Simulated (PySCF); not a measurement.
Computed with PySCF with PBE-D3(BJ)/def2-TZVP // PBE0-D3(BJ)/def2-SVP. Gas-phase values, no solvent. One relaxed conformer stands for a flexible species; it need not be the lowest. Excitations are Tamm–Dancoff values on a coarser integration grid. The basis has no diffuse functions, so Rydberg states are missing or too high.

Reference species: [Al(CH3)3(NH3)] (neutral, multiplicity 1).

* **T1 excitation (TDA)**: 4.53 eV
* **HOMO**: -5.50 eV

Changed species: [Al(CH3)3(H2O)] (adduct with H2O; the reference has adduct with NH3).

Problem. Give the shifts of the T1 excitation (TDA) and HOMO.

Solution. the T1 excitation (TDA) decreases by 0.18 eV, to 4.35 eV; the HOMO falls by 0.13 eV, to -5.63 eV.
